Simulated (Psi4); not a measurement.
Internal rotation in SMILES [SiH3][SiH2]Br (H5BrSi2). Scanned: dihedral H4–Si1–Si2–Br3; all other coordinates were relaxed at B3LYP-D3(BJ)/def2-SVP.

Geometry of the scan point at 60° (Å):
```
8

Si    -1.1923     0.1527    -0.0213
Si     1.0774    -0.4341     0.1114
Br     1.4047    -1.4451     2.0997
H     -1.5258     1.0796     1.0972
H     -2.0243    -1.0796     0.0823
H     -1.4683     0.8293    -1.3240
H      1.4715    -1.3903    -0.9608
H      1.9687     0.7578     0.0476
```

Calculation: DF-MP2 (frozen core)/cc-pVTZ // B3LYP-D3(BJ)/def2-SVP in Psi4 1.11.

Scanned values (°): 0, 10, 20, 30, 40, 50, 60, 70, 80, 90, 100, 110.

Task: Locate the minima and the barriers on this grid.

Result: Lower than their neighbours: 60° (0.00 kcal/mol). Barrier: 0° (1.22 kcal/mol), where the bonds are eclipsed. The last point, 110° (1.13 kcal/mol), is no maximum: the hydrogens of the SiH3 group are equivalent, so the profile climbs on from there to an eclipsed barrier equal to that at 0°. The whole profile spans 1.22 kcal/mol.
